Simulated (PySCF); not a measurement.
Identify the unknown among the candidates.

All candidates are C7H12O.

| technique | computed result |
| --- | --- |
| 13C NMR | chemical shifts (computed TMS as zero) by class: 211.1 (1 C), 51.2 (1 C), 30.4 (1 C), 29.0 (2 C), 26.9 (2 C) ppm [GIAO PBE0/pcSseg-1] |
| Dipole | 2.65 D [PBE0/pcSseg-1] |
| NMR, other nuclei | isotropic shieldings of nuclei other than C and H, by class: -361 (1 O) ppm [GIAO PBE0/pcSseg-1] |
| Rotational structure | rotational constants A, B, C: 3.018, 1.813, 1.532 GHz [GFN2-xTB] |
| 1H NMR | chemical shifts (computed TMS as zero) by class: 10.07 (1 H), 2.35 (2 H), 2.19 (1 H), 1.71 (1 H), 1.56 (2 H), 1.42 (2 H), 1.26 (2 H), 1.16 (1 H) ppm [GIAO PBE0/pcSseg-1] |

The electronic properties come from PySCF, for the isolated species, density fitting. Levels stand in brackets. Geometry: GFN2-xTB, one conformer, isolated molecule. NMR values are class means; diastereotopic atoms form classes of their own.

Question: Which candidate is it?
A. `O=CC1CCCCC1`
B. `CO[C@H]1C=CCCC1`
C. `C=CC/C=C\OCC`

Answer: A. It is `O=CC1CCCCC1`. Numbering: `[O:1]=[CH:2][CH:3]1[CH2:4][CH2:5][CH2:6][CH2:7][CH2:8]1`. Its formula, C7H12O, gives 2 degrees of unsaturation: 1 ring and 1 π bond in the structure found. 7 carbons fall into 5 classes; from least to most shielded: aldehyde carbon [C2] (211.1 ppm), sp3 carbon next to a carbonyl [C3] (51.2 ppm), ring CH2 carbon [C6] (30.4 ppm), ring CH2 carbon [C4/C8] (29.0 ppm, 2 C, up to 3.5 ppm apart in this geometry), ring CH2 carbon [C5/C7] (26.9 ppm, 2 C, up to 2.7 ppm apart in this geometry). Hydrogen classes from least to most shielded: 1 H on an aldehyde carbon, C2 (10.07 ppm), 2 H on 2 ring CH2 carbons, C4/C8 (2.35 ppm), 1 H on an sp3 carbon next to a carbonyl, C3 (2.19 ppm), 1 H on a ring CH2 carbon, C6 (1.71 ppm), 2 H on 2 ring CH2 carbons, C5/C7 (1.56 ppm), 2 H on 2 ring CH2 carbons, C4/C8 (1.42 ppm), 2 H on 2 ring CH2 carbons, C5/C7 (1.26 ppm, a mean of values up to 0.5 ppm apart in this geometry), 1 H on a ring CH2 carbon, C6 (1.16 ppm). The other shieldings belong to: -361 ppm, aldehyde oxygen [O1]. The optimised geometry has point group C1 and is an asymmetric top.

The others, at the same levels:
- `CO[C@H]1C=CCCC1` fails: it has 7 carbon classes against 5; its computed 13C shifts are 140.4 (1 C), 135.2 (1 C), 81.4 (1 C), 58.4 (1 C), 30.4 (1 C), 29.5 (1 C), 24.4 (1 C) ppm, 1H shifts are 6.03 (1 H), 5.97 (1 H), 3.91 (1 H), 3.57 (3 H), 2.24 (1 H), 2.19 (1 H), 2.02 (1 H), 1.81 (1 H), 1.50 (1 H), 1.17 (1 H) ppm and rotational constant A is 4.357 GHz (against 3.018 GHz).
- `C=CC/C=C\OCC` fails: it has 7 carbon classes against 5; its computed 13C shifts are 152.0 (1 C), 148.0 (1 C), 119.5 (1 C), 111.6 (1 C), 70.2 (1 C), 35.4 (1 C), 17.7 (1 C) ppm, 1H shifts are 6.25 (1 H), 5.99 (1 H), 5.29 (1 H), 5.15 (1 H), 4.51 (1 H), 3.89 (2 H), 3.01 (2 H), 1.37 (3 H) ppm and rotational constant A is 5.570 GHz (against 3.018 GHz).

Each candidate is one conformer, not necessarily the lowest. The conformers computed, where there is a choice (atom-mapped SMILES and torsion angles):
- `[CH2:1]=[CH:2][CH2:3]/[CH:4]=[CH:5]\[O:6][CH2:7][CH3:8]`: C1–C2–C3–C4 116°, C2–C3–C4–C5 111°, C4–C5–O6–C7 -176°, C5–O6–C7–C8 -173°

The conformers of `O=CC1CCCCC1` and `CO[C@H]1C=CCCC1` aren't listed.

Cost: 3 timed runs behind this (PBE0/pcSseg-1 NMR shielding; inputs of 20 atoms) took 25 to 33 s of wall time each, on one thread (processor not recorded).
